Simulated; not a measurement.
Reactions of `OCBF`.

Calculated with an electronic-structure code (gas phase, PBE0-D4/def2-TZVP geometries, no zero-point term in ΔE). CBS: MP2 limit from def2 TZ/QZ plus the TZ coupled-cluster correction, frozen cores. Small cases extrapolate CCSD(T) itself. Functionals use def2-TZVPP. For Ge outer-core shells are correlated without core-valence functions, which leaves a few kJ/mol of doubt a bond. Scalar relativity is left out up to krypton. One conformer a species, not always the lowest.

| reaction | PBE0-D4 (kJ/mol) |
| --- | --- |
| `OCBF` + BH₃ → `BCBF` + H₂O | -131 |
| `OCBF` + H–F → `FBF` + CH₃OH | -152 |
| `OCBF` + `[OH][GeH3]` → `FB[O][GeH3]` + CH₃OH | -148 |
| `OCBF` + H₂O → `OCO` + `BF` | 51 |
| `OCBF` + `CBO` → `CBOCO` + `BF` | 56 |
| `OCBF` + `O[SiH2]S` → `O[SiH2]SBF` + CH₃OH | -71 |

(1) Give the CCSD(T)/CBS values in the same order. (Best estimate.)

Largest T1 diagnostic: 0.013, for `BF`.

Extrapolated directly: `OCBF` + H–F → `FBF` + CH₃OH; `OCBF` + H₂O → `OCO` + `BF`.

## Answers

(1) The program gave: -132, -155, -153, 52, 53, -71 kJ/mol.

Wall-clock times of runs on species here: PBE0-D4/def2-TZVP vibrational analysis (12 runs), 0.8 s to 2.1 min each. They ran on 2 to 4 threads of various AMD EPYC, Arm Neoverse and Intel Xeon processors (where recorded). Some shared hosts; development build.
